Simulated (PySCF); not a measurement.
NICS in rings of unrelated molecules.

Definitions: NICS(0) = −σiso at the ring centroid; NICS(1) = −σiso and NICS(1)zz = −σzz at ±1 Å along the ring normal z. Level: GIAO PBE0/pcSseg-1 (PySCF, non-relativistic, gas phase) on the GFN2-xTB geometries, one conformer each. Atom numbers follow the mapped SMILES.

Task: Order these rings by mean NICS(1)zz, lowest (most negative) first (ppm).
A. ring C3–S4–C5–P6–C7 in `[CH3:1][O:2][c:3]1[s:4][cH:5][p:6][c:7]1[C:8]#[N:9]`
B. ring Si2–C3–Si4–C9 in `[CH3:1][Si@H:2]1[CH2:3][Si@@H:4]([C:5]([F:6])([F:7])[F:8])[CH2:9]1`
C. ring P2–C4–C5 in `[CH3:1][P@:2]1(=[S:3])[CH:4]=[C:5]1[C:6]([F:7])([F:8])[F:9]`
D. ring C3–C4–C5–P6–C7–N8 in `[CH3:1][S:2][c:3]1[cH:4][cH:5][p:6][cH:7][n:8]1`
E. ring C4–C5–C6 in `[CH3:1][CH2:2][CH2:3][c:4]1[cH:5][c+:6]1[CH3:7]` (charge +1)
F. ring C3–C4–C5–C6–C7–N8 in `[S:1]=[PH2:2][c:3]1[cH:4][cH:5][cH:6][cH:7][n:8]1`
G. ring C3–C4–C5–C6–N7–C8 in `[CH3:1][NH:2][c:3]1[cH:4][cH:5][cH:6][n:7][cH:8]1`

Result: F (-28.5), G (-25.6), E (-24.2), D (-22.2), A (-20.8), C (-10.1), B (3.9).

```
                      SMILES                                                          ring  NICS(0)  NICS(1)  NICS(1)zz  HOMA  rms pucker (Å)  ring atoms with four or more neighbours
             S=[PH2]c1ccccn1             6-membered ring with N; formal bonds all aromatic     -7.2    -11.4      -28.5  0.99            0.00                                        0
                  CNc1cccnc1             6-membered ring with N; formal bonds all aromatic     -7.2    -10.3      -25.6  0.98            0.00                                        0
                CCCc1c[c+]1C  3-membered carbocycle; bonds drawn aromatic by RDKit's count    -23.3    -14.4      -24.2  0.96            0.00                                        0
                  CSc1ccpcn1       6-membered ring with N and P; formal bonds all aromatic     -5.3     -9.4      -22.2  0.88            0.00                                        0
                COc1scpc1C#N       5-membered ring with P and S; formal bonds all aromatic    -11.6    -10.2      -20.8  0.73            0.00                                        0
      C[P@]1(=S)C=C1C(F)(F)F       3-membered ring with P; formal bonds 1 double, 2 single    -16.8     -6.8      -10.1     –            0.00                                        1
C[Si@H]1C[Si@@H](C(F)(F)F)C1            4-membered ring with 2 Si; formal bonds all single      0.0     -1.2        3.9     –            0.06                                        4
```

NICS(0) gives another order. The isotropic NICS(1) gives another order. Over the 5 rings with a HOMA value its correlation coefficient with NICS(1)zz is -0.85. HOMA uses Krygowski's 1993 parameters; it is left out where a ring has a four-coordinate atom, a triple bond, no multiple bond or a kind of bond without parameters. NICS(1) and NICS(1)zz are means over the two faces.

Timing: 7 timed runs behind this (PBE0/pcSseg-1 NMR shielding; inputs of 13 to 18 atoms) took 20 to 75 s of wall time each (median 36 s), on one thread of Arm Neoverse V1 or Intel Xeon Platinum 8488C (where recorded). Some hosts were shared with other jobs, which can slow a run.
